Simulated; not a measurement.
Charge is removed step by step from the 6s1/2 level of the lawrencium ion Lr2+, starting from [Rn] 5f14 7s1. All-electron calculation, Dirac Kohn-Sham, PBE, spin-unpolarised, spherical densities, finite nucleus; Fermi nuclear charge, rms radius 5.95 fm (estimated from 0.836 A^(1/3) + 0.57 fm). Program: a radial shooting solver on a logarithmic mesh with Libxc functionals.

removed (e)	E - E(0) (eV)	eigenvalue (eV)	E minus straight line (eV)
0	0.000	-86.585	0.000
0.1	8.733	-88.073	-0.683
0.2	17.615	-89.571	-1.217
0.3	26.647	-91.078	-1.601
0.4	35.831	-92.596	-1.833
0.5	45.167	-94.123	-1.914
0.6	54.656	-95.659	-1.841
0.7	64.299	-97.204	-1.614
0.8	74.097	-98.757	-1.232
0.9	84.050	-100.32	-0.694
1	94.161	-101.89	0.000

Removing the whole electron costs 94.161 eV by Delta-SCF, against 86.585 eV from minus the eigenvalue at the starting occupation. Slater's transition state (half an electron removed) gives 94.123 eV. Integrating minus the eigenvalue over the occupation (Janak's theorem) gives 94.161 eV. The mean slope of the eigenvalue, de/dn, is 15.3 eV per electron.

Run times: 11 timed runs behind this took 0.21 s of wall time each, on one thread (processor not recorded).
